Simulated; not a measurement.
Results of a calculation; reference values are marked as such.
Species: Og I. Configuration: [Rn] 5f14 6d9 7s2 7p6 7d1 (a chosen configuration; the ground configuration is not known). Code: a radial shooting solver on a logarithmic mesh with Libxc functionals. Model: scalar-relativistic Kohn-Sham, LDA (Slater exchange, Perdew-Wang correlation), spin-polarised, spherical densities, finite nucleus; open shells are filled with parallel spins first (spin-orbit coupling, left out, can overturn this in heavy ions); Fermi nuclear charge, rms radius 6.14 fm (estimated from 0.836 A^(1/3) + 0.57 fm). Some entries of the table are withheld. Estimate them.

orbital  occ.  eigenvalue (eV)  <1/r> (bohr^-1)
1s up       1        -222537.7            217.0
1s down     1        -222537.7            217.0
2s up       1        -46600.78            51.14
2s down     1        -46600.71            51.14
2p up       3        -33541.70            33.78
2p down     3        -33541.64            33.78
3s up       1        -12672.83            17.88
3s down     1        -12672.79            17.88
3p up       3        -9215.996            13.26
3p down     3        -9215.956            13.26
3d up       5        -7350.444            11.78
3d down     5        -7350.389            11.78
4s up       1        -3739.104            7.767
4s down     1        -3739.041            7.767
4p up       3        -2623.378            6.064
4p down     3        -2623.319            6.064
4d up       5        -1916.079            5.387
4d down     5        -1916.012            5.387
4f up       7        -1289.318            5.007
4f down     7        -1289.254            5.007
5s up       1        -1042.330            3.706
5s down     1        -1042.208            3.706
5p up       3        -664.3469            2.942
5p down     3        -664.2284            2.942
5d up       5        -400.8314            2.521
5d down     5        -400.7012            2.521
6s up       1        -231.3794            1.743
6s down     1        -231.0079            1.745
5f up       7        -164.2486            2.115
5f down     7        -164.0627            2.116
6p up       3        -121.0729            1.339
6p down     3        -120.4858            1.340
6d up       5         -44.2075            1.017
6d down     4         -43.5754            1.016
7s up       1         -34.2827           0.7481
7s down     1         -33.8599           0.7454
7p up       3              (1)           0.5063
7p down     3              (2)           0.5055
7d up       1          -0.7650           0.1954
7d down     0          -0.4712           0.1841

Answer. 
(1) 7p up eigenvalue (eV): -11.5778
(2) 7p down eigenvalue (eV): -11.3358

Cost: the run behind this took 0.39 s of wall time on one thread (processor not recorded).
